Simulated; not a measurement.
Starting geometry of a relaxation: BH3(HNMe2) (intended: bonds 3 B–H, 1 B–N, 6 C–H, 2 C–N, 1 H–N), positions of B1 and C5 exchanged.

```xyz
14

B     -0.1110    -1.1409    -0.8398
H      1.8531    -0.7214     1.0656
H      1.7670     0.9124    -0.0650
H      1.0401     0.9376     1.7855
C      1.2602     0.2839     0.8123
N     -0.2151    -0.1905     0.2582
C     -1.0403     0.9531    -0.1069
H     -1.0961    -1.4688    -1.1859
H      0.4177    -0.6649    -1.6636
H      0.4664    -2.0049    -0.5188
H     -0.6290    -0.6558     1.0619
H     -2.0425     0.6462    -0.4211
H     -0.5549     1.4845    -0.9236
H     -1.1157     1.6294     0.7411
```
Charge 0, spin multiplicity 1.

Level of theory: PBE0/def2-TZVP, restricted.

After 7 energy evaluations the energy has fallen by 40.8 kcal/mol and it is the intended molecule with like atoms exchanged. The end point (Cs): minimum.

Final geometry:
```xyz
14

B     -0.0525    -1.2057    -0.9150
H      1.7119    -0.6096     1.0920
H      1.6699     0.7624    -0.0222
H      1.0561     0.9627     1.6429
C      1.1474     0.2735     0.7994
N     -0.1728    -0.1479     0.3130
C     -1.0075     1.0069    -0.0430
H     -1.1921    -1.5202    -1.1919
H      0.5047    -0.5990    -1.8085
H      0.6045    -2.1331    -0.4877
H     -0.6377    -0.6522     1.0631
H     -1.9873     0.6493    -0.3535
H     -0.5404     1.5143    -0.8866
H     -1.1044     1.6986     0.7979
```

Bonds are judged by distance (1.2 times the sum of covalent radii, 1.32 for bridging hydrogen, 1.5 where pieces are held stiffly; atoms across a flat four-ring of two O, N, S or halogen bridges, and doubly bridged s-block atoms, are not joined).
